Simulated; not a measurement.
gold atom (Au), doublet (core potentials on Au); the program with HF/def2-SVP.

A correct input:

The input:
Input:
```yaml
crystal:
  periodic: [false, false, false]
  atoms:
    - {symbol: Au, position_ang: [0.00000000, 0.00000000, 0.00000000]}
basis:
  gaussian:
    orbitals: def2-SVP
hamiltonian:
  xc: hf
magnetization: {spin_polarized: true, initial_magnetization: 1}
```

It converges to -134.78516 Eh.

Edit:
```diff
 magnetization: {spin_polarized: true, initial_magnetization: 1}
+total_charge: 0.5
```

### Question
Predict the outcome of the edited job.

### Answer
The charge isn't a whole number. The program stops before any SCF cycle: `Error: invalid value for 'total_charge': a molecule in open space takes a whole number`.

Edit:
```diff
 magnetization: {spin_polarized: true, initial_magnetization: 1}
+scf:
+  occupations: {method: fixed}
```

### Question
What happens when this is run?

### Answer
A plane-wave key was typed in a Gaussian-basis run. The program stops before any SCF cycle: `Error: invalid value for 'basis.gaussian': such a run doesn't read scf.occupations; remove what it names`.

Edit:
```diff
   xc: hf
-magnetization: {spin_polarized: true, initial_magnetization: 1}
+magnetization: {spin_polarized: true, initial_magnetization: 3}
```

### Question
Predict the outcome of the edited job.

### Answer
3 unpaired electrons were typed, another state of the same parity. The run ends without an error, but with the wrong result: -134.58969 Eh against -134.78516 Eh for the correct input (122.7 kcal/mol). Signs: <S^2> 3.75 in place of 0.75.

Edit:
```diff
   xc: hf
+total_charge: 1
 magnetization: {spin_polarized: true, initial_magnetization: 1}
```

### Question
Predict the outcome of the edited job.

### Answer
The charge was typed as 1. The program stops before any SCF cycle: `Error: a molecule whose nuclei and cores have a total charge of 19 cannot have a net charge of 1 together with 1 unpaired electrons`.
